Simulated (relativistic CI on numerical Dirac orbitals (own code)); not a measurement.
**Inner-shell lines of Mt LXXIV**

Calculated at this level of theory: Dirac-Coulomb-Breit CI, KLI orbitals optimised for each configuration, QED by a radiative potential, unscaled Slater integrals (own radial code, finite nucleus).

Configurations in the expansion (outside the closed core 1s2 2s2 3s2 3p6 3d10 4s2 4p6): 2p6, 2p5 4d, 2p5 5s, 2p5 5d. Levels of other configurations are missing.

The table holds the strongest lines. The upper levels have an inner-shell vacancy. Auger decay, open to those above the ionisation limit, is not computed, and radiative decays to configurations outside the model are missing too. Absolute energies can be off by a few tenths of a per cent, so close lines can change order. LS names give the leading component, which can be well under half, for lower levels too. Brackets number the levels in order of energy.

```json
{"λ (Å)": "0.498697", "Upper": "2p5 4d 3P°_1 [4]", "Lower": "2p6 1S_0 [1]", "A (s⁻¹)": "2.43e+14", "gA (s⁻¹)": "7.29e+14"}
{"λ (Å)": "0.495444", "Upper": "2p5 4d 1P°_1 [9]", "Lower": "2p6 1S_0 [1]", "A (s⁻¹)": "3.31e+15", "gA (s⁻¹)": "9.94e+15"}
{"λ (Å)": "0.469089", "Upper": "2p5 5s 1P°_1 [11]", "Lower": "2p6 1S_0 [1]", "A (s⁻¹)": "1.25e+14", "gA (s⁻¹)": "3.74e+14"}
{"λ (Å)": "0.458454", "Upper": "2p5 5d 3P°_1 [14]", "Lower": "2p6 1S_0 [1]", "A (s⁻¹)": "1.08e+14", "gA (s⁻¹)": "3.24e+14"}
{"λ (Å)": "0.457163", "Upper": "2p5 5d 1P°_1 [19]", "Lower": "2p6 1S_0 [1]", "A (s⁻¹)": "1.51e+15", "gA (s⁻¹)": "4.53e+15"}
{"λ (Å)": "0.363941", "Upper": "2p5 4d 3D°_1 [21]", "Lower": "2p6 1S_0 [1]", "A (s⁻¹)": "2.63e+15", "gA (s⁻¹)": "7.89e+15"}
{"λ (Å)": "0.347986", "Upper": "2p5 5s 3P°_1 [24]", "Lower": "2p6 1S_0 [1]", "A (s⁻¹)": "3.60e+13", "gA (s⁻¹)": "1.08e+14"}
{"λ (Å)": "0.34205", "Upper": "2p5 5d 3D°_1 [27]", "Lower": "2p6 1S_0 [1]", "A (s⁻¹)": "1.23e+15", "gA (s⁻¹)": "3.68e+15"}
```

The calculation behind this needed 0.35 s of wall time on one thread (processor not recorded).
